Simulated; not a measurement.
CH5BCl2, closed shell: a nudged elastic band.

Input (in.yaml):

```yaml
crystal:
  periodic: [false, false, false]
  atoms:
    - {symbol: B, position_ang: [-0.259243, 0.624512, -0.674783]}
    - {symbol: C, position_ang: [1.112333, 0.078473, -0.198175]}
    - {symbol: Cl, position_ang: [-1.146946, -0.155179, -1.967227]}
    - {symbol: Cl, position_ang: [-0.950051, 2.075154, 0.021478]}
    - {symbol: H, position_ang: [-1.284905, -1.414380, 1.713132]}
    - {symbol: H, position_ang: [-1.893140, -1.097233, 1.418541]}
    - {symbol: H, position_ang: [1.892394, 0.553290, -0.807628]}
    - {symbol: H, position_ang: [1.323489, 0.333629, 0.841196]}
    - {symbol: H, position_ang: [1.206071, -0.998167, -0.346633]}
basis:
  gaussian: {orbitals: def2-SVP}
hamiltonian: {xc: pbe0, dispersion: d4}
neb:
  images: 5
  climbing: true
  max_iterations: 40
  initial_path: idpp
  final_atoms:
    - {symbol: B, position_ang: [-1.907802, 0.460792, -0.327854]}
    - {symbol: C, position_ang: [1.501952, -0.435349, 0.339508]}
    - {symbol: Cl, position_ang: [-1.798617, -0.118094, -1.958861]}
    - {symbol: Cl, position_ang: [-1.600442, 2.126722, 0.042850]}
    - {symbol: H, position_ang: [0.590375, -0.786507, 0.823710]}
    - {symbol: H, position_ang: [-2.204494, -0.289340, 0.542754]}
    - {symbol: H, position_ang: [1.253939, 0.282992, -0.441435]}
    - {symbol: H, position_ang: [2.141202, 0.042638, 1.081017]}
    - {symbol: H, position_ang: [2.023887, -1.283753, -0.101789]}
```

Command:

```bash
dft run in.yaml --threads 4 --pin off --events-out ev --progress --plain --max-ram 9574MiB
```

Output of the program:

```
Functional definition: PBE0
  name "PBE0"
  cite "Adamo & Barone, J. Chem. Phys. 110, 6158 (1999) doi:10.1063/1.478522"
  cite "Perdew, Burke & Ernzerhof, Phys. Rev. Lett. 77, 3865 (1996) doi:10.1103/PhysRevLett.77.3865"
  parent pbe
  parameter a = 0.25
  parameter kappa = 0.804
  parameter beta = 0.06672455060314922
  exchange = (1 - a)*pbe_x(kappa = kappa, mu = beta*pi^2/3) + a*exact_x
  correlation = pbe_c(beta = beta)
945 factors; integrals over basis functions are off by at most 3.2e-4 eV
mean field evaluation 1: about -26818.4467 eV, gradient 4.0e1 eV
mean field evaluation 2: about -26817.8398 eV, gradient 4.1e1 eV
mean field evaluation 4: about -26822.2456 eV, gradient 1.7e0 eV
mean field evaluation 8: about -26822.2933 eV, gradient 3.1e-2 eV
mean field -26822.29326529 eV, -985.7010966959 hartree, gradient 7.0e-6 eV, S^2 0.000000; 0 other end points of the search recorded, 0 dependent functions left out
the calculation of the forces begins
reference -26822.29328948 eV, -985.7010975850 hartree; 25, 25 occupied and 64, 64 virtual orbitals, 945 factors
945 factors; integrals over basis functions are off by at most 1.0e-3 eV
mean field evaluation 16: about -26818.7325 eV, gradient 3.9e1 eV
mean field -26822.45499233 eV, -985.7070400550 hartree, gradient 8.2e-6 eV, S^2 0.000000; 0 other end points of the search recorded, 0 dependent functions left out
the calculation of the forces begins
reference -26822.45501714 eV, -985.7070409667 hartree; 25, 25 occupied and 64, 64 virtual orbitals, 945 factors
WARN: NEB end point (image 0): max|allowed force component| = 4.272e-1 eV/Å (the criterion of neb.relax_end_points is 1.000e-2). That is over neb.f_tol: it is no minimum, so the barrier can be far off. Relax it first
WARN: NEB end point (image 6): max|allowed force component| = 2.762e-1 eV/Å (the criterion of neb.relax_end_points is 1.000e-2). That is over neb.f_tol: it is no minimum, so the barrier can be far off. Relax it first
947 factors; integrals over basis functions are off by at most 6.3e-4 eV
mean field evaluation 32: about -26820.1072 eV, gradient 2.8e0 eV
mean field -26820.16699324 eV, -985.6229576393 hartree, gradient 1.9e-5 eV, S^2 0.000000; 0 other end points of the search recorded, 0 dependent functions left out
the calculation of the forces begins
reference -26820.16701736 eV, -985.6229585260 hartree; 25, 25 occupied and 64, 64 virtual orbitals, 947 factors
948 factors; integrals over basis functions are off by at most 4.3e-4 eV
mean field -26816.66994525 eV, -985.4944434962 hartree, gradient 6.4e-5 eV, S^2 0.000000; 0 other end points of the search recorded, 0 dependent functions left out
the calculation of the forces begins
reference -26816.66996987 eV, -985.4944444010 hartree; 25, 25 occupied and 64, 64 virtual orbitals, 948 factors
945 factors; integrals over basis functions are off by at most 1.3e-3 eV
mean field evaluation 64: about -26813.6518 eV, gradient 7.8e0 eV
mean field -26813.99814121 eV, -985.3962565089 hartree, gradient 5.7e-5 eV, S^2 0.000000; 0 other end points of the search recorded, 0 dependent functions left out
the calculation of the forces begins
reference -26813.99816670 eV, -985.3962574453 hartree; 25, 25 occupied and 64, 64 virtual orbitals, 945 factors
947 factors; integrals over basis functions are off by at most 1.0e-3 eV
mean field -26816.26808342 eV, -985.4796753464 hartree, gradient 2.3e-5 eV, S^2 0.000000; 0 other end points of the search recorded, 0 dependent functions left out
the calculation of the forces begins
reference -26816.26810912 eV, -985.4796762908 hartree; 25, 25 occupied and 64, 64 virtual orbitals, 947 factors
948 factors; integrals over basis functions are off by at most 9.6e-4 eV
mean field evaluation 96: about -26814.8747 eV, gradient 4.2e1 eV
mean field -26820.10133941 eV, -985.6205449059 hartree, gradient 7.9e-5 eV, S^2 0.000000; 0 other end points of the search recorded, 0 dependent functions left out
the calculation of the forces begins
reference -26820.10136414 eV, -985.6205458145 hartree; 25, 25 occupied and 64, 64 virtual orbitals, 948 factors
NEB iter   1: max|band force component| = 3.724e0 eV/Å  barrier→ = 8.2688 eV  barrier← = 8.4042 eV  Δτ_max = 0.2000 Å  (181 SCF iters)
NEB iter   2: max|band force component| = 3.339e0 eV/Å  barrier→ = 6.9336 eV  barrier← = 7.0689 eV  Δτ_max = 0.2000 Å  (148 SCF iters)
NEB iter   3: max|band force component| = 6.852e0 eV/Å  barrier→ = 5.6858 eV  barrier← = 5.8211 eV  Δτ_max = 0.1006 Å  (145 SCF iters)
NEB iter   4: max|band force component| = 3.072e0 eV/Å  barrier→ = 5.0199 eV  barrier← = 5.1553 eV  Δτ_max = 0.2000 Å  (147 SCF iters)
NEB iter   5: max|band force component| = 3.094e0 eV/Å  barrier→ = 3.9313 eV  barrier← = 4.0667 eV  Δτ_max = 0.2000 Å  (144 SCF iters)
NEB iter   6: max|band force component| = 6.377e0 eV/Å  barrier→ = 2.5776 eV  barrier← = 2.7130 eV  Δτ_max = 0.1046 Å  (140 SCF iters)
NEB iter   7: max|band force component| = 2.257e0 eV/Å  barrier→ = 1.8557 eV  barrier← = 1.9910 eV  Δτ_max = 0.1964 Å  (139 SCF iters)
NEB iter   8: max|band force component| = 1.036e0 eV/Å  barrier→ = 1.3249 eV  barrier← = 1.4602 eV  Δτ_max = 0.1995 Å  (131 SCF iters)
NEB iter   9: max|band force component| = 1.767e0 eV/Å  barrier→ = 1.4429 eV  barrier← = 1.5782 eV  Δτ_max = 0.0411 Å  (133 SCF iters)
NEB iter  10: max|band force component| = 6.800e-1 eV/Å  barrier→ = 1.3333 eV  barrier← = 1.4687 eV  Δτ_max = 0.1018 Å  (138 SCF iters)
NEB iter  11: max|band force component| = 3.133e0 eV/Å  barrier→ = 1.2731 eV  barrier← = 1.4085 eV  Δτ_max = 0.0500 Å  (133 SCF iters)
NEB iter  12: max|band force component| = 1.555e0 eV/Å  barrier→ = 1.2541 eV  barrier← = 1.3894 eV  Δτ_max = 0.1005 Å  (144 SCF iters)
NEB iter  13: max|band force component| = 5.753e-1 eV/Å  barrier→ = 1.2352 eV  barrier← = 1.3705 eV  CI = image 3  Δτ_max = 0.1994 Å  (139 SCF iters)
NEB iter  14: max|band force component| = 4.888e-1 eV/Å  barrier→ = 1.3032 eV  barrier← = 1.4386 eV  CI = image 3  Δτ_max = 0.1945 Å  (137 SCF iters)
NEB iter  15: max|band force component| = 4.208e0 eV/Å  barrier→ = 1.3002 eV  barrier← = 1.4356 eV  CI = image 3  Δτ_max = 0.1065 Å  (131 SCF iters)
NEB iter  16: max|band force component| = 5.738e-1 eV/Å  barrier→ = 1.2985 eV  barrier← = 1.4339 eV  CI = image 3  Δτ_max = 0.2000 Å  (128 SCF iters)
NEB iter  17: max|band force component| = 2.662e0 eV/Å  barrier→ = 1.2984 eV  barrier← = 1.4338 eV  CI = image 3  Δτ_max = 0.1027 Å  (122 SCF iters)
NEB iter  18: max|band force component| = 6.804e-1 eV/Å  barrier→ = 1.2984 eV  barrier← = 1.4338 eV  CI = image 3  Δτ_max = 0.1937 Å  (113 SCF iters)
NEB iter  19: max|band force component| = 5.562e-1 eV/Å  barrier→ = 1.2984 eV  barrier← = 1.4338 eV  CI = image 3  Δτ_max = 0.1926 Å  (114 SCF iters)
NEB iter  20: max|band force component| = 1.049e0 eV/Å  barrier→ = 1.2984 eV  barrier← = 1.4338 eV  CI = image 3  Δτ_max = 0.1038 Å  (114 SCF iters)
NEB iter  21: max|band force component| = 1.354e0 eV/Å  barrier→ = 1.2984 eV  barrier← = 1.4338 eV  CI = image 3  Δτ_max = 0.0481 Å  (108 SCF iters)
NEB iter  22: max|band force component| = 7.560e-1 eV/Å  barrier→ = 1.2984 eV  barrier← = 1.4337 eV  CI = image 3  Δτ_max = 0.0400 Å  (111 SCF iters)
NEB iter  23: max|band force component| = 3.999e-1 eV/Å  barrier→ = 1.2984 eV  barrier← = 1.4337 eV  CI = image 3  Δτ_max = 0.1975 Å  (112 SCF iters)
NEB iter  24: max|band force component| = 1.414e0 eV/Å  barrier→ = 1.2984 eV  barrier← = 1.4337 eV  CI = image 3  Δτ_max = 0.0979 Å  (109 SCF iters)
NEB iter  25: max|band force component| = 1.023e0 eV/Å  barrier→ = 1.2984 eV  barrier← = 1.4337 eV  CI = image 3  Δτ_max = 0.0815 Å  (103 SCF iters)
NEB iter  26: max|band force component| = 2.004e-1 eV/Å  barrier→ = 1.2984 eV  barrier← = 1.4337 eV  CI = image 3  Δτ_max = 0.1964 Å  (119 SCF iters)
NEB iter  27: max|band force component| = 4.527e0 eV/Å  barrier→ = 1.2984 eV  barrier← = 1.4337 eV  CI = image 3  Δτ_max = 0.0997 Å  (125 SCF iters)
NEB iter  28: max|band force component| = 2.211e0 eV/Å  barrier→ = 1.2984 eV  barrier← = 1.4337 eV  CI = image 3  Δτ_max = 0.2000 Å  (118 SCF iters)
NEB iter  29: max|band force component| = 8.330e0 eV/Å  barrier→ = 1.2984 eV  barrier← = 1.4337 eV  CI = image 3  Δτ_max = 0.0982 Å  (125 SCF iters)
NEB iter  30: max|band force component| = 7.369e-1 eV/Å  barrier→ = 1.2984 eV  barrier← = 1.4337 eV  CI = image 3  Δτ_max = 0.2000 Å  (107 SCF iters)
NEB iter  31: max|band force component| = 2.465e0 eV/Å  barrier→ = 1.2984 eV  barrier← = 1.4337 eV  CI = image 3  Δτ_max = 0.0994 Å  (111 SCF iters)
NEB iter  32: max|band force component| = 3.980e-1 eV/Å  barrier→ = 1.2984 eV  barrier← = 1.4337 eV  CI = image 3  Δτ_max = 0.1864 Å  (106 SCF iters)
NEB iter  33: max|band force component| = 2.056e0 eV/Å  barrier→ = 1.2984 eV  barrier← = 1.4337 eV  CI = image 3  Δτ_max = 0.0903 Å  (104 SCF iters)
NEB iter  34: max|band force component| = 5.054e-1 eV/Å  barrier→ = 1.2984 eV  barrier← = 1.4337 eV  CI = image 3  Δτ_max = 0.1895 Å  (98 SCF iters)
NEB iter  35: max|band force component| = 2.370e0 eV/Å  barrier→ = 1.2984 eV  barrier← = 1.4337 eV  CI = image 3  Δτ_max = 0.1004 Å  (108 SCF iters)
NEB iter  36: max|band force component| = 3.221e-1 eV/Å  barrier→ = 1.2984 eV  barrier← = 1.4337 eV  CI = image 3  Δτ_max = 0.1961 Å  (106 SCF iters)
NEB iter  37: max|band force component| = 7.772e-1 eV/Å  barrier→ = 1.2984 eV  barrier← = 1.4337 eV  CI = image 3  Δτ_max = 0.1001 Å  (103 SCF iters)
NEB iter  38: max|band force component| = 1.804e0 eV/Å  barrier→ = 1.2984 eV  barrier← = 1.4337 eV  CI = image 3  Δτ_max = 0.0491 Å  (99 SCF iters)
NEB iter  39: max|band force component| = 7.608e-1 eV/Å  barrier→ = 1.2984 eV  barrier← = 1.4337 eV  CI = image 3  Δτ_max = 0.0982 Å  (99 SCF iters)
NEB iter  40: max|band force component| = 5.355e-1 eV/Å  barrier→ = 1.2984 eV  barrier← = 1.4337 eV  CI = image 3  Δτ_max = 0.0492 Å  (99 SCF iters)
Error: NEB band did not converge after 40 iterations: max|band force component| = 5.36e-1 eV/Å (threshold 5.0e-2); raise `neb.max_iterations` in a new run, which can start from the last band evaluated (`neb.initial_path`, with `crystal.atoms` and `neb.final_atoms` set to its first and last images), add images, or start from endpoints closer to local minima. Where this run's directory can be resumed (`checkpoint.write`), a resume goes on for up to `neb.max_iterations` more; to start a new run from the last band, take its images' positions from the `neb_iteration` event of iteration 40 (`data.images[].positions_ang`), in the event stream of the run that computed that iteration (not this run's, if it was resumed behind it). With `checkpoint.write`, `steps/00-neb/state/checkpoint.json` in the run directory holds the last saved band, under `neb.evaluated.images[].positions_ang` (a band under a hybrid functional on support functions is neither saved nor resumed: `neb.initial_path` says where its path is): check the last entry of `neb.iterations` there, which is earlier than 40 if that iteration was not saved or its write failed. If the band's step has no `state` directory and holds `state.next`, a write was cut short, and the file is under `state.next` instead (behind a loss of power it can be under `state.prev`)
a run's events are kept only if it was started with --events-out <file>, and are in that file

[the SCF lines of later steps are left out]
```

The lines “mean field evaluation” count trial sets of orbitals through the whole run, from several starts and some on an approximate energy, so they need not fall steadily or lie above the final value.

The run took about 7.1 min on 4 CPU threads of an Intel Xeon (shared host).


The run did not converge within its limit.